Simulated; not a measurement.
The numbers below are computed, except where a source is named.
Ra LXX, 19 electrons, occupied as [Ar] 3d1 (the NIST ground configuration).

Code: a radial shooting solver on a logarithmic mesh with Libxc functionals. Model: Dirac Kohn-Sham, PBE, spin-unpolarised, spherical densities, point nucleus; open shells are shared between the two j in proportion to 2j + 1.

Energy parts (hartree):
| part | energy |
|---|---|
| total | -19571.3254 |
| kinetic | 24389.3948 |
| electron-nucleus | -45739.0344 |
| Hartree | 2012.3870 |
| exchange-correlation | -234.0728 |

Orbitals (lengths in bohr, moments of r in powers of bohr; r(max) is where P^2 peaks):
\begin{tabular}{lrrrr}
orbital & occ. & eigenvalue (hartree) & r(max) & <r^4> \\ \hline
1s1/2 & 2 & -4030.839 & 0.008768 & 2.466e-07 \\
2s1/2 & 2 & -904.2360 & 0.05168 & 0.00003297 \\
2p1/2 & 2 & -879.9249 & 0.03730 & 0.00001905 \\
2p3/2 & 4 & -765.2146 & 0.04562 & 0.00003314 \\
3s1/2 & 2 & -352.1469 & 0.1411 & 0.0009540 \\
3p1/2 & 2 & -342.7796 & 0.1304 & 0.0007898 \\
3p3/2 & 4 & -312.7837 & 0.1454 & 0.001137 \\
3d3/2 & 0.4 & -300.3722 & 0.1106 & 0.0006619 \\
3d5/2 & 0.6 & -293.7511 & 0.1146 & 0.0007362 \\
4s1/2 & 0 & -183.9340 & 0.2850 & 0.01118 \\
4p1/2 & 0 & -179.8607 & 0.2771 & 0.01039 \\
4p3/2 & 0 & -168.3238 & 0.2988 & 0.01354 \\
\end{tabular}

The highest occupied level is 3d5/2 at -7993.4 eV. For comparison, the ionisation energy in NIST's Atomic Spectra Database is 8250 eV (theoretical). In exact Kohn-Sham theory the highest level is minus the ionisation energy, but local and semilocal functionals leave it too shallow, through self-interaction and a potential that decays too fast; potentials with the right tail come closer. The density falls to 0.001 e/bohr^3 at r = 0.49 bohr.

Beside tabulated values, note that spin-unpolarised runs miss the spin-polarisation part of the exchange energy of open shells.

Time and hardware: the calculation behind this needed 0.09 s (wall time) on one thread (processor not recorded).
